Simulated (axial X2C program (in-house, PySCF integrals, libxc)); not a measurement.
## CaAt: from the spin-free to the two-component result

Calculated with an in-house all-electron X2C program for linear molecules (integrals from PySCF). Spin-free means the one-electron spin-free X2C Hamiltonian; two-component (2c) means X2C with spin–orbit coupling and atomic mean-field two-electron Coulomb and Gaunt terms, so the difference of the two also holds small scalar two-electron terms. Basis: At dyall-cv3z [12s14p10d5f1g], Ca dyall-cv3z [11s12p6d4f] (cores contracted in-house); Gaussian nuclei, density fitting, unrestricted open shells. Masses: At 209.987 u, Ca 39.963 u.

Spin-free state: M_S = 1/2, Λ = 0 (beyond evenly filled blocks: σα); fragments At + Ca.

```
  level  Re (Å)  ωe (cm⁻¹)  De (eV)  μ (D)
   PBE0   2.908      216.7    2.959   4.20
     HF   2.998      207.3    2.467   4.63
    MP2   2.989      208.9    2.857    n/a
   CCSD   2.988      208.7    2.578    n/a
CCSD(T)   2.988      208.6    2.654    n/a
  B97-3   2.933      209.7    2.653   4.03
```

Correlated methods: 9 electrons correlated (number of frozen shells: At 5 s, 4 p, 3 d, 1 f; Ca 3 s, 2 p), 285 virtual spin orbitals or spinors in MP2, 89 natural virtuals in coupled cluster.

Dipoles are positive if Ca is the positive end.

Two-component determinant lowest at the distance of the search:

Ω = 1/2 (⟨Sz⟩ = 0.50, ⟨Lz⟩ = 0.00 at HF); fragments At + Ca.

| level | Re (Å) | ωe (cm⁻¹) | De (eV) | μ (D) |
| --- | --- | --- | --- | --- |
| PBE0 | 2.928 | 208.1 | 2.202 | 4.00 |
| HF | 3.017 | 200.3 | 1.680 | 4.48 |
| MP2 | 3.005 | 202.5 | 2.093 | n/a |
| CCSD | 3.006 | 201.9 | 1.821 | n/a |
| CCSD(T) | 3.006 | 201.7 | 1.895 | n/a |
| B97-3 | 2.961 | 198.5 | 1.909 | 3.77 |

(1) From the two tables, how do the constants change at the CCSD(T) level (2c against spin-free)?

The state is one determinant whose occupation by symmetry is held fixed; it was picked as the lowest of a PBE0 search that is not exhaustive. De is counted from the lowest determinant-based energies of the atoms at the same level, without counterpoise correction. Density functionals use the spin component along the axis (collinear). CCSD and (T) use frozen natural virtuals with an MP2 correction for the truncation; (T) itself is uncorrected, so its De runs slightly low. Without a current term, density functionals place determinants with orbital angular momentum somewhat too high. The outer-core s and p shells of the metal are frozen in the correlated rows, which leaves out core–valence correlation; for alkali and alkaline-earth bonds that tends to lengthen them. With the outer-core shells frozen, correlated bond lengths of heavy atoms tend to come out a few hundredths of an ångström too long.

Answers

(1) At the CCSD(T) level Re rises by 0.018 Å and ωe drops by 6.9 cm⁻¹; De changes by -0.759 eV.

Run times: 10 timed runs behind this (inputs of 2 atoms) needed 7.9 to 34 s of wall time each (median 18 s), on one thread of Arm Neoverse V1. The hosts were shared, so the times are rough.
